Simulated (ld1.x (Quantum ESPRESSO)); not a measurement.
**Plane-wave convergence, TM potential for potassium**

K, norm-conserving Troullier–Martins (Kleinman–Bylander form), made with ld1.x (Quantum ESPRESSO) 7.5 (PBE, scalar-relativistic). Core [Ne], reference 3s2 3p6 4s1 4p0. Waves: 3p (bound): rc 1.75 bohr; 3d channel at -0.05 Ry: rc 1.40 bohr; 3s (bound): rc 1.55 bohr. Local part: the s channel. Core correction: a·sin(br)/r model core inside 0.85 bohr.

Occupied shells without a wave of their own: 4s. They enter only through the test configuration that unscreens the potential, and ld1.x also counts them in the model core charge.

The pseudo-atom Hamiltonian at the reference potential is diagonalised in spherical Bessel functions j_l(qr) that vanish at 20 bohr, with q² up to the cutoff. All-electron valence levels (Ry): 3p -1.3828, 4p -0.0591, 3s -2.5976, 4s -0.1704.

Question: How do the lowest levels (Ry) of each channel move with the cutoff, and are there ghosts?

Answer:

```json
{"cutoff (Ry)": "8", "p #1": "-1.0952", "p #2": "-0.0485", "p #3": "0.0576", "d #1": "0.0194", "d #2": "0.1028", "s #1": "-2.4552", "s #2": "-0.1673", "s #3": "0.0080", "f #1": "0.0842", "Σ f·Δε (mRy)": "2016.8"}
{"cutoff (Ry)": "12", "p #1": "-1.2889", "p #2": "-0.0552", "p #3": "0.0527", "d #1": "0.0186", "d #2": "0.1004", "s #1": "-2.4786", "s #2": "-0.1677", "s #3": "0.0078", "f #1": "0.0842", "Σ f·Δε (mRy)": "807.3"}
{"cutoff (Ry)": "21", "p #1": "-1.3784", "p #2": "-0.0588", "p #3": "0.0503", "d #1": "0.0173", "d #2": "0.0962", "s #1": "-2.5686", "s #2": "-0.1716", "s #3": "0.0068", "f #1": "0.0842", "Σ f·Δε (mRy)": "86.4"}
{"cutoff (Ry)": "30", "p #1": "-1.3825", "p #2": "-0.0591", "p #3": "0.0500", "d #1": "0.0163", "d #2": "0.0932", "s #1": "-2.5907", "s #2": "-0.1732", "s #3": "0.0063", "f #1": "0.0842", "Σ f·Δε (mRy)": "16.0"}
{"cutoff (Ry)": "40", "p #1": "-1.3826", "p #2": "-0.0591", "p #3": "0.0500", "d #1": "0.0148", "d #2": "0.0891", "s #1": "-2.5922", "s #2": "-0.1734", "s #3": "0.0063", "f #1": "0.0842", "Σ f·Δε (mRy)": "12.3"}
{"cutoff (Ry)": "50", "p #1": "-1.3827", "p #2": "-0.0591", "p #3": "0.0500", "d #1": "0.0136", "d #2": "0.0858", "s #1": "-2.5945", "s #2": "-0.1735", "s #3": "0.0063", "f #1": "0.0842", "Σ f·Δε (mRy)": "6.7"}
{"cutoff (Ry)": "70", "p #1": "-1.3828", "p #2": "-0.0591", "p #3": "0.0500", "d #1": "0.0127", "d #2": "0.0834", "s #1": "-2.5974", "s #2": "-0.1736", "s #3": "0.0062", "f #1": "0.0842", "Σ f·Δε (mRy)": "0.6"}
{"cutoff (Ry)": "90", "p #1": "-1.3828", "p #2": "-0.0591", "p #3": "0.0500", "d #1": "0.0126", "d #2": "0.0832", "s #1": "-2.5975", "s #2": "-0.1736", "s #3": "0.0062", "f #1": "0.0842", "Σ f·Δε (mRy)": "0.4"}
{"cutoff (Ry)": "400", "p #1": "-1.3828", "p #2": "-0.0591", "p #3": "0.0500", "d #1": "0.0126", "d #2": "0.0831", "s #1": "-2.5977", "s #2": "-0.1736", "s #3": "0.0062", "f #1": "0.0842", "Σ f·Δε (mRy)": "0.0"}
```

Result: no extra level below or beside the all-electron valence levels (p, d, s, f tested); 10 mRy is reached at 50 Ry and 1 mRy at 70 Ry.

ld1.x takes every shell without a wave as core, so the model core holds the 4s electrons as well and exchange and correlation see them twice. This cancels in the reference configuration, but the file is broken for other ones, and its errors say nothing about a proper core correction.

Time and hardware: the run behind this needed 1.8 s on one thread (processor not recorded).
